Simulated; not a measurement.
C4H4F6O can be A, `FC(F)C(F)COC(F)(F)F`, or B, `FC(F)O[C@@H](F)[C@H](F)C(F)F`.

Isolated molecules relaxed with PBE0-D4/def2-TZVP; ΔE leaves out vibrations. CBS: MP2 limit from def2 TZ/QZ plus the TZ coupled-cluster correction, frozen cores. Functionals use def2-TZVPP. Each species was taken in one conformer, which may not be the lowest.

Problem. Which isomer does CCSD(T)/CBS put lower? Give the gap. (Best estimate.)

Solution. The program gave: A, by 7.7 kcal/mol.

Problem. Give E(B) − E(A) in kcal/mol with BLYP-D4, ωB97M-V, HF/def2-TZVPP, MP2/def2-TZVPP, CCSD(T)/def2-TZVPP, r2SCAN-D4, LDA (SPW92). (Estimate.)

Solution. The program gave: BLYP-D4 6.0, ωB97M-V 8.3, HF/def2-TZVPP 9.0, MP2/def2-TZVPP 8.2, CCSD(T)/def2-TZVPP 7.9, r2SCAN-D4 8.6, LDA (SPW92) 8.8. None reverses the order clearly.

Problem. Does the order hold for the free energy at 298.15 K (harmonic terms from PBE0-D4)? (Best estimate.)

Solution. Computed: Yes: G(B) − G(A) = +8.1 kcal/mol, for one conformer each. Modes under 60 cm⁻¹, often nearly free rotors, make the harmonic entropy too high.

Largest T1 diagnostic: 0.012.

At CCSD(T), def2-SVP lies +2.9 kcal/mol from the extrapolated value and def2-TZVPP +0.2 kcal/mol. Leaving LDA and LC-ωPBE aside and taking each functional with its dispersion term where it has one, the values, not all of them listed here, spread over 3.2 kcal/mol, from BLYP-D4 to r2SCAN0-D4. LDA lies +1.3 kcal/mol from PBE without D4.

Wall-clock times of runs on species here (15 atoms): r2SCAN0-D4/def2-TZVPP single point (2 runs), 2.9 to 4.4 s each; r2SCAN-D4/def2-TZVPP single point (2 runs), 4.1 to 8 s each; wB97M-V/def2-TZVPP single point (2 runs), 9.5 to 11 s each; PBE0-D4/def2-TZVP vibrational analysis (2 runs), 1.9 to 3.7 min each. They ran on one NVIDIA H100 GPU, with 4 threads of AMD EPYC 7R13. The hosts and some GPUs were shared with other jobs. The program was a development build.
